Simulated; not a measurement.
All-electron atom: Pr4+ in [Xe] 4f1. Calculated with a radial shooting solver on a logarithmic mesh with Libxc functionals: scalar-relativistic Kohn-Sham, revPBE, spin-polarised, spherical densities, point nucleus; open shells are filled with parallel spins first (spin-orbit coupling, left out, can overturn this in heavy ions).

Unscreened Slater integrals over Kohn-Sham orbitals (cm^-1). They are taken over the spin-up orbitals. Empty in this configuration: 5d.

\begin{tabular}{lr}
integral & value \\ \hline
F0(4f,4f) & 217260 \\
F2(4f,4f) & 104110 \\
F4(4f,4f) & 65472 \\
F6(4f,4f) & 47143 \\
F0(4f,5p) & 145460 \\
F2(4f,5p) & 53395 \\
G2(4f,5p) & 27836 \\
G4(4f,5p) & 21834 \\
F0(4f,5s) & 159310 \\
G3(4f,5s) & 31602 \\
F0(4f,4d) & 241830 \\
F2(4f,4d) & 116510 \\
F4(4f,4d) & 74487 \\
G1(4f,4d) & 137800 \\
G3(4f,4d) & 86434 \\
G5(4f,4d) & 61095 \\
F0(4f,5d) & 117880 \\
F2(4f,5d) & 34847 \\
F4(4f,5d) & 17986 \\
G1(4f,5d) & 16287 \\
G3(4f,5d) & 13853 \\
G5(4f,5d) & 10752 \\
F0(5p,5p) & 122850 \\
F2(5p,5p) & 66878 \\
F0(5p,5s) & 129690 \\
G1(5p,5s) & 87867 \\
F0(5p,4d) & 152150 \\
F2(5p,4d) & 45322 \\
G1(5p,4d) & 12962 \\
G3(5p,4d) & 12716 \\
F0(5p,5d) & 105690 \\
F2(5p,5d) & 53731 \\
G1(5p,5d) & 64078 \\
G3(5p,5d) & 40217 \\
F0(5s,5s) & 138260 \\
F0(5s,4d) & 168090 \\
G2(5s,4d) & 18790 \\
F0(5s,5d) & 109470 \\
G2(5s,5d) & 42841 \\
F0(4d,4d) & 275820 \\
F2(4d,4d) & 140660 \\
F4(4d,4d) & 94206 \\
F0(4d,5d) & 121630 \\
F2(4d,5d) & 27668 \\
F4(4d,5d) & 12233 \\
G0(4d,5d) & 6352.4 \\
G2(4d,5d) & 7710.8 \\
G4(4d,5d) & 6402.4 \\
F0(5d,5d) & 94901 \\
F2(5d,5d) & 50794 \\
F4(5d,5d) & 34279 \\
\end{tabular}

Derived for the open shells (J is the average intra-shell exchange parameter used in DFT+U). 4f: F4/F2 = 0.629, F6/F2 = 0.453, J = (286 F2 + 195 F4 + 250 F6)/6435 = 8442 cm^-1.

Run time: the calculation behind this needed 0.36 s of wall time on one thread (processor not recorded).
